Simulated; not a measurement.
Question: All-electron atom: neutral americium in [Rn] 5f7 7s2. Calculated with a radial shooting solver on a logarithmic mesh with Libxc functionals: non-relativistic Kohn-Sham, exchange-only LDA, spin-polarised, spherical densities, point nucleus; open shells are filled with parallel spins first (spin-orbit coupling, left out, can overturn this in heavy ions); relativity is left out, which matters for an element this heavy. Some entries of the table are withheld. Estimate them.

orbital  occ.  eigenvalue (eV)  <r^2> (bohr^2)
1s down     1        -107314.9       0.0003386
1s up       1        -107314.9       0.0003386
2s up       1        -18730.83        0.005185
2s down     1        -18730.73        0.005185
2p up       3        -18146.30        0.003802
2p down     3        -18146.24        0.003802
3s up       1        -4764.961         0.03110
3s down     1        -4763.930         0.03110
3p up       3        -4476.042         0.02831
3p down     3        -4475.083         0.02831
3d up       5        -3934.469         0.02135
3d down     5        -3933.735         0.02135
4s up       1        -1216.087          0.1384
4s down     1        -1215.498          0.1384
4p up       3        -1081.220          0.1384
4p down     3        -1080.607          0.1384
4d up       5        -828.8639          0.1362
4d down     5        -828.1820          0.1361
4f up       7        -477.7807          0.1258
4f down     7        -476.8502          0.1256
5s up       1        -262.8322          0.5768
5s down     1        -258.8744          0.5736
5p up       3        -209.6096          0.6267
5p down     3        -205.4700          0.6230
5d up       5        -116.0343          0.7750
5d down     5        -111.5436          0.7707
6s up       1         -36.0469           2.937
6s down     1         -32.7265           3.070
6p up       3         -21.4315           3.800
6p down     3         -18.7667           4.070
5f up       7              (1)           1.741
5f down     0              (2)           1.963
7s up       1              (3)             (4)
7s down     1              (5)             (6)

Answer: 
(1) 5f up eigenvalue (eV): -9.7440
(2) 5f down eigenvalue (eV): -5.3500
(3) 7s up eigenvalue (eV): -2.7021
(4) 7s up <r^2> (bohr^2): 25.88
(5) 7s down eigenvalue (eV): -2.4698
(6) 7s down <r^2> (bohr^2): 28.52

Cost: the run behind this took 0.36 s (wall time) on one thread (processor not recorded).
